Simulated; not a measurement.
Reactions of C$_{3}$H$_{8}$Si$_{2}$ (`C=C=C[SiH2][SiH3]`).

Calculated with an electronic-structure code (gas phase, PBE0-D4/def2-TZVP geometries, no zero-point term in ΔE). CBS: MP2 limit from def2 TZ/QZ plus the TZ coupled-cluster correction, frozen cores. This one scheme is used for every species. DFT in def2-TZVPP. Elements past krypton have def2 core potentials. For Br, Cd, Ga, Sn outer-core shells are correlated without core-valence functions, which leaves a few kJ/mol of doubt a bond. Scalar relativity is left out up to krypton. Each species was taken in one conformer, which may not be the lowest.

| reaction | ωB97M-V (kcal/mol) | PBE-D4 (kcal/mol) | CCSD/CBS(def2) (kcal/mol) | HF/CBS(def2) (kcal/mol) | CCSD(T)/CBS(def2) (kcal/mol) |
| --- | --- | --- | --- | --- | --- |
| `C=C=C[SiH2][SiH3]` + HBr → `[SiH3][SiH2]Br` + `C=C=C` | -19.3 | -17.9 | -20.0 | -21.9 | -19.4 |
| `C=C=C[SiH2][SiH3]` + `N=C(F)F` → `FC(F)=N[SiH3]` + `C=C=C[SiH3]` | -12.5 | -7.2 | -11.9 | -16.4 | -11.3 |
| `C=C=C[SiH2][SiH3]` + `N[SiH2]F` → `N[SiH](F)[SiH2][SiH3]` + `C=C=C` | 3.7 | 0.2 | 3.6 | 6.2 | 3.5 |
| `C=C=C[SiH2][SiH3]` + `[OH][Cd][OH]` → `[OH][Cd][O][SiH3]` + `C=C=C[SiH3]` | -26.3 | -18.1 | -25.9 | -33.9 | -24.9 |
| `C=C=C[SiH2][SiH3]` + `[OH][SnH]([F])[F]` → `[F][SnH]([F])[O][SiH3]` + `C=C=C[SiH3]` | -23.6 | -16.0 | -24.6 | -31.2 | -23.6 |
| `C=C=C[SiH2][SiH3]` + `CB(O)F` → `CB(F)O[SiH3]` + `C=C=C[SiH3]` | -20.4 | -13.3 | -20.8 | -27.0 | -19.9 |
| `C=C=C[SiH2][SiH3]` + `[OH][Ga]([OH])[F]` → `[OH][Ga]([F])[O][SiH3]` + `C=C=C[SiH3]` | -23.7 | -16.4 | -24.1 | -31.3 | -23.1 |
| `C=C=C[SiH2][SiH3]` + `[NH2][AlH][OH]` → `[NH2][AlH][O][SiH2][SiH3]` + `C=C=C` | -22.2 | -19.1 | -22.9 | -27.1 | -22.1 |
| `C=C=C[SiH2][SiH3]` + `C=N` → `C=C=CN=C` + disilane | 12.8 | 10.1 | 13.1 | 12.0 | 12.7 |
| `C=C=C[SiH2][SiH3]` + `NC[SiH2]S` → `NC[SiH2]S[SiH3]` + `C=C=C[SiH3]` | -15.4 | -12.7 | -14.4 | -14.6 | -14.7 |

Largest T1 diagnostic: 0.017, for `[OH][Cd][OH]`.

Wall-clock times of runs on species here (2 to 14 atoms): PBE-D4/def2-TZVPP single point (24 runs), 0.5 to 16 s each on 2 to 4 threads, plus one NVIDIA H100 GPU for one of the runs; CCSD(T)/def2-TZVPP single point (24 runs), 0.89 s to 4.4 min each on 2 to 4 threads, plus one NVIDIA H100 GPU for one of the runs. They ran on various AMD EPYC, Arm Neoverse and Intel Xeon processors (where recorded). Some hosts and some GPUs were shared with other jobs. The program was a development build.
